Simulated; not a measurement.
All-electron atom: Np8+ in [Hg] 5f1 6p4. All-electron calculation, Dirac Kohn-Sham, exchange-only PBE, spin-unpolarised, spherical densities, finite nucleus; open shells fill j = l - 1/2 first; Fermi nuclear charge, rms radius 5.7436 fm. Program: a radial shooting solver on a logarithmic mesh with Libxc functionals.

Radial electron density D(r) = 4 pi r^2 rho(r):

r (bohr)   D(r) (e/bohr)
0.0009576          22.98
0.001106           27.67
0.001287           33.50
0.001487           39.94
0.001717           47.32
0.001983           55.68
0.00229            65.01
0.002645           75.22
0.003055           86.14
0.003528           97.50
0.004074           108.9
0.004705           119.8
0.005477           130.0
0.006326           137.8
0.007306           143.0
0.008437           145.2
0.009744           144.2
0.01125            140.4
0.013              135.1
0.01501            129.9
0.01733            127.1
0.02002            128.8
0.02312            136.1
0.02691            149.2
0.03108            163.8
0.0359             175.8
0.04146            180.6
0.04788            175.8
0.05529            163.6
0.06386            150.9
0.07375            145.9
0.08517            152.7
0.09836            166.5
0.1145             175.6
0.1322             167.7
0.1527             144.2
0.1764             119.1
0.2037             108.4
0.2352             115.2
0.2717             125.9
0.3138             123.2
0.3624             102.3
0.4185             74.20
0.4833             53.11
0.5626             43.26
0.6498             39.71
0.7504             34.87
0.8667             27.37
1.001              19.80
1.156              14.18
1.335              10.31
1.542              7.124
1.78               4.275
2.056              2.087
2.394             0.7475
2.765             0.2097
3.193            0.04180
3.687           0.005623
4.258          0.0004850

D(r) has 4 maxima, at r = 0.00864, 0.0415, 0.115, 0.287 bohr, and minima at 0.0178, 0.0732, 0.205 bohr, inside which lie 2.07, 10.90, 30.18 electrons.

The run behind this took 0.17 s of wall time on one thread (processor not recorded).
